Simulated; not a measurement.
All-electron atom: At44.3+ in [Kr] 4d(up 4.7, down 0) (fractional occupations, a model configuration). All-electron calculation, non-relativistic Kohn-Sham, TPSS, spin-polarised, spherical densities, point nucleus; meta-GGA in the generalised Kohn-Sham scheme; relativity is left out, which matters for an element this heavy. Program: a radial shooting solver on a logarithmic mesh with Libxc functionals.

Unscreened Slater integrals over Kohn-Sham orbitals (eV). They are taken over the spin-up orbitals.

integral    value
F0(4d,4d)  69.703
F2(4d,4d)  35.658
F4(4d,4d)  24.351
F0(4d,4p)  68.319
F2(4d,4p)  35.006
G1(4d,4p)  42.353
G3(4d,4p)  27.481
F0(4d,4s)  67.884
G2(4d,4s)  32.286
F0(4d,3d)  89.020
F2(4d,3d)  26.659
F4(4d,3d)  13.442
G0(4d,3d)  8.2779
G2(4d,3d)  10.689
G4(4d,3d)  8.4864
F0(4p,4p)  67.260
F2(4p,4p)  35.167
F0(4p,4s)  66.856
G1(4p,4s)  44.988
F0(4p,3d)  85.545
F2(4p,3d)  24.144
G1(4p,3d)  7.7679
G3(4p,3d)  7.8370
F0(4s,4s)  66.506
F0(4s,3d)  84.304
G2(4s,3d)  7.3526
F0(3d,3d)  161.37
F2(3d,3d)  83.126
F4(3d,3d)  53.695

Derived for the open shells (J is the average intra-shell exchange parameter used in DFT+U). 4d: Racah B = F2/49 - 5 F4/441 = 0.4516 eV, C = 35 F4/441 = 1.933 eV, C/B = 4.28, F4/F2 = 0.683, J = (F2 + F4)/14 = 4.286 eV.

Cost: the calculation behind this needed 0.13 s of wall time on one thread (processor not recorded).
